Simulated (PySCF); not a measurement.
C₃H₂N, doublet (typed; the unrestricted solution is spin-contaminated), geometry from GFN2-xTB.

Input for PySCF:
```python
from pyscf import gto, scf, cc

mol = gto.M(
    atom='''
C    -0.15895887   -1.79696753    0.01837023
C    -0.04522191   -0.51121592    0.00522611
C     0.07111146    0.80388707   -0.00821806
H    -1.12145639   -2.29501249    0.00644536
H     0.70119490   -2.45587860    0.04212256
N     0.17409677    1.96809562   -0.02011966
''',
    basis='6-31g',
    spin=1,
    verbose=4,
)

mf = scf.UHF(mol)
mf.kernel()

mycc = cc.CCSD(mf)
mycc.direct = True
mycc.kernel()
et = mycc.ccsd_t()
print('E(CCSD(T)) = %.10f' % (mycc.e_tot + et))
mf.analyze()
```

### Question
What does this run give for the SCF-reference HOMO energy, coupled-cluster correlation energy (without the perturbative part)?

### Answer

```json
{
 "SCF-reference HOMO energy": "-10.66 eV",
 "coupled-cluster correlation energy (without the perturbative part)": "-0.3606 Eh"
}
```

These values belong to the state on which the SCF converged, which isn't shown to be the lowest.
